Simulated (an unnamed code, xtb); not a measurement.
PBE against B3LYP (VWN5) for C2H9FSi2 (SMILES C[C@@H]([SiH3])[SiH2]F), multiplicity 1. Each level is taken at its own relaxed geometries (xtb for GFN2-xTB; the unnamed code for the rest; where no basis is named, def2-TZVP; DFT functionals carry a dispersion term only where D3 is named).

The structure compared is the lowest at B3LYP (VWN5) among those that both levels reach and that pass the checks made (modes over 15 cm⁻¹, clear bonding, no singlet with degenerate open orbitals and, where defined, T1 under 0.022 for singlets or 0.03 for open shells and <S²> within 0.1 of the pure value). Its geometry at B3LYP (VWN5):

```xyz
14

C      0.2417     1.5388    -0.3237
C      0.0384     0.0095    -0.4482
Si     1.4321    -0.9495     0.3988
Si    -1.6750    -0.5290     0.0631
F     -1.8669    -0.3133     1.6491
H      0.1828     1.8629     0.7176
H      1.2182     1.8460    -0.7062
H     -0.5168     2.0933    -0.8821
H      0.1009    -0.2765    -1.5093
H      1.2262    -2.4117     0.2545
H      1.4982    -0.6111     1.8403
H      2.7294    -0.5882    -0.2269
H     -2.7100     0.2934    -0.6068
H     -1.8991    -1.9646    -0.2202
```
Charge 0, spin multiplicity 1.

```tsv
quantity	GFN2-xTB	PBE	B3LYP (VWN5)	PBE − B3LYP (VWN5)
mean C–C bond (Å)	1.532	1.546	1.548	-0.002
mean C–H bond (Å)	1.091	1.103	1.095	+0.008
mean C–Si bond (Å)	1.904	1.884	1.880	+0.005
mean F–Si bond (Å)	1.613	1.625	1.612	+0.013
mean Si–H bond (Å)	1.461	1.496	1.483	+0.014
highest mode (cm⁻¹)	3027	3034	3086	-52
harmonic zero-point energy (kcal/mol)	61.30	60.98	62.89	-1.90
```

The ab initio and DFT runs are restricted. Only some starts were tried; other isomers or loose complexes may lie lower. Modes are matched by rank, not by symmetry. 

B3LYP (VWN5) is itself an approximate functional, so these are differences between two approximations. Differences are taken before rounding.
Bonds are judged by distance (1.2 times the sum of covalent radii, 1.32 for bridging hydrogen, 1.5 where pieces are held stiffly; atoms across a flat four-ring of two O, N, S or halogen bridges, and doubly bridged s-block atoms, are not joined).
